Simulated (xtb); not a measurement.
xtb input (GFN2-xTB):

```bash
xtb mol.xyz --gfn 2 --sp --chrg -1 --uhf 2
```
mol.xyz:
```
2

Ni    -0.00000000    -0.00000000    -0.05083923
H      0.00000000     0.00000000     1.42349857
```

End of the output:

```
         :::::::::::::::::::::::::::::::::::::::::::::::::::::
         ::                     SUMMARY                     ::
         :::::::::::::::::::::::::::::::::::::::::::::::::::::
         :: total energy              -5.261722071320 Eh    ::
         :: gradient norm              0.049168398341 Eh/a0 ::
         :: HOMO-LUMO gap              4.273741431057 eV    ::
         ::.................................................::
         :: SCC energy                -5.264897672842 Eh    ::
         :: -> isotropic ES            0.167647199663 Eh    ::
         :: -> anisotropic ES          0.004421721087 Eh    ::
         :: -> anisotropic XC         -0.043600464081 Eh    ::
         :: -> dispersion             -0.000565705475 Eh    ::
         :: repulsion energy           0.003175601522 Eh    ::
         :: add. restraining           0.000000000000 Eh    ::
         :: total charge              -0.999999999908 e     ::
         :::::::::::::::::::::::::::::::::::::::::::::::::::::

           -------------------------------------------------
          |                Property Printout                |
           -------------------------------------------------

    * Orbital Energies and Occupations

         #    Occupation            Energy/Eh            Energy/eV
      -------------------------------------------------------------
         1        2.0000           -0.1997853              -5.4364
         2        2.0000           -0.1413412              -3.8461
         3        2.0000           -0.1413412              -3.8461
         4        1.9997           -0.1354040              -3.6845
         5        1.5002           -0.1278044              -3.4777
         6        1.5002           -0.1278044              -3.4777
         7        1.0000            0.0162041               0.4409 (HOMO)
         8                          0.1732612               4.7147 (LUMO)
         9                          0.1732612               4.7147
        10                          1.1532191              31.3807
      -------------------------------------------------------------
                  HL-Gap            0.1570571 Eh            4.2737 eV
             Fermi-level           -0.0165356 Eh           -0.4500 eV

     #   Z          covCN         q      C6AA      α(0)
     1  28 Ni       0.893    -0.767   288.206    39.492
Note: The following floating-point exceptions are signalling: IEEE_DENORMAL
normal termination of xtb
     2   1 H        0.893    -0.233    13.682     5.789

 Mol. C6AA /au·bohr⁶  :        421.275241
 Mol. C8AA /au·bohr⁸  :      28114.617897
 Mol. α(0) /au        :         45.280925

Wiberg/Mayer (AO) data.
largest (>0.10) Wiberg bond orders for each atom

 ---------------------------------------------------------------------------
     #   Z sym  total        # sym  WBO       # sym  WBO       # sym  WBO
 ---------------------------------------------------------------------------
     1  28 Ni   0.946 --     2 H    0.946
     2   1 H    0.946 --     1 Ni   0.946
 ---------------------------------------------------------------------------

Topologies differ in total number of bonds
Writing topology from bond orders to xtbtopo.mol

molecular dipole:
                 x           y           z       tot (Debye)
 q only:        0.000       0.000      -0.552
   full:       -0.000       0.000      -0.012       0.031
molecular quadrupole (traceless):
                xx          xy          yy          xz          yz          zz
 q only:        0.846       0.000       0.846       0.000       0.000      -1.691
  q+dip:        0.636       0.000       0.636       0.000      -0.000      -1.273
   full:        3.527       0.000       3.527       0.000      -0.000      -7.055

           -------------------------------------------------
          | TOTAL ENERGY               -5.261722071320 Eh   |
          | GRADIENT NORM               0.049168398341 Eh/α |
          | HOMO-LUMO GAP               4.273741431057 eV   |
           -------------------------------------------------

------------------------------------------------------------------------
------------------------------------------------------------------------
 total:
 SCF:
```
